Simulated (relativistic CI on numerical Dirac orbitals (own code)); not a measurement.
Bh⁴⁰⁺: q coefficients and field-shift factors

Method of calculation: Dirac-Coulomb-Breit CI, orbitals from a KLI potential per configuration, derivatives by finite differences, unscaled Slater integrals, QED left out (own radial code, finite nucleus).

Configurations in the expansion (outside the closed core [Kr] 4d10 4f14): 5s2 5p5, 5s 5p6, 5s2 5p4 5d, 5s2 5p4 5f, 5s 5p5 5d, 5s 5p5 5f. Double excitations out of closed p, d and f shells are left out; levels of such configurations are missing from the list, as are those of other unlisted configurations, and high levels can miss mixing partners.

With x = (α/α₀)² − 1 an excitation energy changes as ω = ω₀ + qx; K = 2q/ω₀ is the relative enhancement. Terms are leading LS components, so labels can repeat. The field-shift factor is F = δν/δ⟨r²⟩ for the transition from the lowest level.

Lowest level 5s2 5p5 2P°_3/2.

```
             Level  ω₀ (cm⁻¹)   q (cm⁻¹)      K  F (GHz/fm²)
 5s2 5p4 5d 4D_3/2    1190917      75430  0.127          177
 5s2 5p4 5d 4D_5/2    1212107      84010  0.139          176
 5s2 5p4 5d 4P_1/2    1216070      85360   0.14          132
 5s2 5p4 5d 2F_7/2    1224037      76680  0.125          172
 5s2 5p4 5d 2D_3/2    1283107      81940  0.128          179
 5s2 5p4 5d 2F_7/2    1456011     344300  0.473          237
 5s2 5p4 5d 4F_9/2    1461384     343500   0.47          235
 5s2 5p4 5d 2P_1/2    1496049     368300  0.492         47.6
   5s2 5p5 2P°_1/2    1537350  2.528e+06   3.29        -3550
 5s2 5p4 5d 2D_5/2    1552738     345100  0.444          251
 5s2 5p4 5d 2P_3/2    1598446     354800  0.444          230
 5s2 5p4 5d 2D_5/2    1625054     359400  0.442          211
     5s 5p6 2S_1/2    2418064  2.726e+06   2.25       -17000
 5s2 5p4 5d 4D_1/2    2697994  2.617e+06   1.94        -3440
 5s2 5p4 5d 4F_3/2    2732411  2.618e+06   1.92        -3380
 5s2 5p4 5d 4F_5/2    2755249   2.61e+06   1.89        -3380
 5s2 5p4 5d 2G_7/2    2762836  2.608e+06   1.89        -3370
 5s2 5p4 5d 2D_5/2    2867950  2.565e+06   1.79        -3290
 5s2 5p4 5d 2P_3/2    2872101  2.573e+06   1.79        -3290
 5s2 5p4 5d 2S_1/2    2873247  2.566e+06   1.79        -4260
 5s2 5p4 5d 4D_7/2    2978055  2.885e+06   1.94        -3320
 5s2 5p4 5d 2P_3/2    3007917  2.881e+06   1.92        -3300
5s2 5p4 5f 2F°_5/2    3011483     400000  0.266        -21.4
```

At this charge energies of transitions that change n are usually good to better than 1 %, and those within a shell (Δn = 0) to a few per cent.
